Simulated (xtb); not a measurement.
C4H10Zn, triplet, geometry from GFN2-xTB (such geometries of metal compounds can be far from the true shape) (a higher spin typed on purpose: for a closed-shell molecule this is an excited state). Base run: xtb 6.7.1 with GFN2-xTB.

The xtb input:
```
$ xtb mol.xyz --gfn 2 --uhf 2 --json

# file mol.xyz
15

Zn    -0.37528979     0.18243967     0.99339466
C      1.69930461    -0.68589563    -0.02525953
C      1.52989648    -2.16325062    -0.19280947
H      2.43563050    -0.40861454     0.72142499
H      1.83102170    -0.14668714    -0.95367365
H      0.73111761    -2.39310900    -0.89637408
H      1.31002125    -2.64887367     0.75799703
H      2.44888771    -2.61766265    -0.58457780
C     -1.18070437     0.43394040    -1.32714972
C     -0.78886695     1.80282015    -1.78750946
H     -2.24946250     0.30148551    -1.19762412
H     -0.73181495    -0.36987472    -1.89486316
H      0.29386078     1.91129168    -1.83095053
H     -1.19244613     2.57397888    -1.13126329
H     -1.17590079     1.99918975    -2.79556629
```

The base run was repeated with changes; each row names its change, and settings that it needs were set with it.

```json
[
 {"change": "base", "ΔE vs base (kJ/mol)": "0.00", "dipole (D)": "0.12", "G_solv (kcal/mol)": "-", "SCF cycles": "11"},
 {"change": "alpb = acetonitrile", "ΔE vs base (kJ/mol)": "-27.4", "dipole (D)": "0.04", "G_solv (kcal/mol)": "-6.57", "SCF cycles": "11"},
 {"change": "alpb = ch2cl2", "ΔE vs base (kJ/mol)": "-29.9", "dipole (D)": "0.02", "G_solv (kcal/mol)": "-7.18", "SCF cycles": "11"},
 {"change": "alpb = thf", "ΔE vs base (kJ/mol)": "-29.3", "dipole (D)": "0.06", "G_solv (kcal/mol)": "-7.02", "SCF cycles": "11"},
 {"change": "acc = 30", "ΔE vs base (kJ/mol)": "0.00", "dipole (D)": "0.12", "G_solv (kcal/mol)": "-", "SCF cycles": "8"},
 {"change": "etemp = 1000", "ΔE vs base (kJ/mol)": "0.00", "dipole (D)": "0.12", "G_solv (kcal/mol)": "-", "SCF cycles": "11"}
]
```

ALPB and GBSA are two models with their own fitted parameters for each solvent, which aren't always the measured dielectric constant.
